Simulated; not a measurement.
Trial structure: H8O2Si3 (intended: SMILES O[Si](O)([SiH3])[SiH3]), torsions set: H6-O1-Si2-Si4 = 180 deg, Si4-Si2-O3-H7 = -120 deg, Si5-Si2-Si4-H8 = -60 deg.

```xyz
13

O     -0.0584    -1.5587     1.4800
Si     0.1551    -0.5898     0.0796
O      0.5027    -1.5958    -1.2674
Si     1.8467     0.8286     0.4124
Si    -1.7080     0.5777    -0.3138
H     -0.8171    -2.1556     1.2591
H     -0.2282    -1.4164    -1.9112
H      2.0277     1.6630    -0.7846
H      3.0757     0.0656     0.6749
H      1.5415     1.6831     1.5693
H     -1.5161     1.4066    -1.5128
H     -1.9927     1.4412     0.8416
H     -2.8288    -0.3496    -0.5270
```
Charge 0, spin multiplicity 1.

Question: What does the optimisation end at, by B3LYP (VWN5)/def2-TZVP, restricted as run?

Answer: After 27 energy evaluations the energy has fallen by 10.9 kcal/mol and the intended bonds are there. The end point (Cs): minimum. The set torsions now read 168, -168, -59°.

Final geometry:
```xyz
13

O     -0.0163    -1.5215     1.3276
Si     0.1456    -0.5377     0.0010
O      0.5393    -1.3748    -1.3770
Si     2.0150     0.8144     0.4575
Si    -1.8959     0.6135    -0.3561
H     -0.8162    -2.0411     1.4447
H     -0.1392    -1.8629    -1.8511
H      2.2490     1.7509    -0.6700
H      3.2292    -0.0148     0.6551
H      1.7723     1.6141     1.6843
H     -1.8100     1.5268    -1.5236
H     -2.2919     1.4050     0.8362
H     -2.9809    -0.3720    -0.6284
```

Another start of this set ends 1.21 kcal/mol lower at this level (same bonds; that end against this one: another conformation or arrangement; C2). Bonds are judged by distance (1.2 times the sum of covalent radii, 1.32 for bridging hydrogen, 1.5 where pieces are held stiffly; atoms across a flat four-ring of two O, N, S or halogen bridges, and doubly bridged s-block atoms, are not joined).
